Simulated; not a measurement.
All-electron atom: the radium ion Ra3+ in [Hg] 6p4.75 7p0.25 (fractional occupations, a model configuration).

Method: Dirac Kohn-Sham, PBEsol, spin-unpolarised, spherical densities, point nucleus; open shells fill j = l - 1/2 first; computed with a radial shooting solver on a logarithmic mesh with Libxc functionals.

Energy parts (hartree):
| part | energy |
|---|---|
| total | -25041.9649 |
| kinetic | 30038.1731 |
| electron-nucleus | -64015.4903 |
| Hartree | 9369.8752 |
| exchange-correlation | -434.5229 |

Orbitals (lengths in bohr, moments of r in powers of bohr; <r^-3> diverges for s and p1/2):
orbital  occ.  eigenvalue (hartree)  <r^-3>  small-component weight
1s1/2       2             -3822.481       -                1.15e-01
2s1/2       2             -702.5170       -                2.69e-02
2p1/2       2             -676.3603       -                2.70e-02
2p3/2       4             -563.3530   30070                2.32e-02
3s1/2       2             -174.9226       -                9.15e-03
3p1/2       2             -163.0778       -                9.10e-03
3p3/2       4             -137.3547    7315                7.99e-03
3d3/2       4             -118.3343    1295                7.88e-03
3d5/2       6             -113.0014    1022                7.60e-03
4s1/2       2             -43.60107       -                3.26e-03
4p1/2       2             -38.34793       -                3.16e-03
4p3/2       4             -31.79548    1878                2.73e-03
4d3/2       4             -23.35236   308.3                2.52e-03
4d5/2       6             -22.13574   237.0                2.42e-03
4f5/2       6             -11.08019   56.31                2.07e-03
4f7/2       8             -10.77766   52.98                2.03e-03
5s1/2       2              -9.80640       -                9.87e-04
5p1/2       2              -7.85294       -                8.95e-04
5p3/2       4              -6.41058   410.8                7.55e-04
5d3/2       4              -3.58136   52.98                5.69e-04
5d5/2       6              -3.37613   40.12                5.39e-04
6s1/2       2              -2.17268       -                2.28e-04
6p1/2       2              -1.63542       -                1.81e-04
6p3/2    2.75              -1.40222   65.69                1.48e-04
6d3/2       0              -0.77176   5.883                8.18e-05
6d5/2       0              -0.74896   4.503                7.80e-05
7s1/2       0              -0.73967       -                5.73e-05
7p1/2    0.25              -0.59393       -                4.47e-05
7p3/2       0              -0.54362   14.65                3.88e-05

The highest occupied level is 7p1/2 at -16.162 eV. The configuration is held as typed, so some empty levels lie below it. The density falls to 0.001 e/bohr^3 at r = 3.90 bohr.

Run on one thread of a shared host, so times are rough (Arm Neoverse V2): 0.21 s of CPU time, 0.21 s wall, 15 iterations on 2585 mesh points.
